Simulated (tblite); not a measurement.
**Question.** What does the GFN2-xTB structure of InChI=1S/C4H10OSi2/c6-7-5-4-1-3(4)2-4/h3H,1-2,7H2,6H3/t3-,4- look like in three dimensions?

**Answer.** 
```
atom  x, y, z in Å
Si1    3.2369    0.7430   -0.2320
Si2    1.3000   -0.3399   -0.8062
O3     0.3074    0.1698    0.3877
C4    -1.0034   -0.0752    0.5770
C5    -1.8155   -1.3223    0.4600
C6    -2.2185   -0.0811   -0.2847
C7    -2.1243    0.8599    0.8844
H8     4.1829    0.6101   -1.3449
H9     3.9091    0.1868    0.9473
H10    3.0938    2.1812    0.0203
H11    0.7040   -0.0044   -2.1112
H12    1.3448   -1.8121   -0.8093
H13   -2.4128   -1.6499    1.3052
H14   -1.3885   -2.1342   -0.1159
H15   -2.4176    0.0915   -1.3189
H16   -2.7397    0.6793    1.7601
H17   -1.9657    1.9096    0.6711
```

Any rigid rotation of these coordinates is as good. Atoms count from 1 in this order. The 3-membered ring C4–C5–C6 has internal angles of 59.6° to 60.5°. The 3-membered ring C4–C6–C7 has internal angles of 59.6° to 60.6°. Si1 (SiH3 silicon) is distorted tetrahedral (angles from 106.1° to 115.1°). O3 (silyl ether oxygen) is bent (angle 129.6°).

Bonds between heavy atoms (Å): Si1–Si2 2.292, Si2–O3 1.634, O3–C4 1.347, C4–C5 1.493, C5–C6 1.503, C6–C7 1.504, C4–C6 1.490, C4–C7 1.492.

The geometry is computed with GFN2-xTB (gas phase).

Point group: C1 (no symmetry element, even within 0.4 Å). Its GFN2-xTB frequencies are all real (lowest 22 cm⁻¹). One conformer, not necessarily the lowest (Si1–Si2–O3–C4 177°, Si2–O3–C4–C5 44°). 3 starts were optimised and ended at 0.00, 0.26 and 2.40 kcal/mol (GFN2-xTB); the lowest of these is shown.

Wall-clock times with 17 atoms in the input: GFN2-xTB harmonic vibrations run, 0.54 s; GFN2-xTB geometry optimisation, 1 s. They ran on one thread of Arm Neoverse V2. This isn't a like-for-like benchmark. The hosts were shared with other jobs.
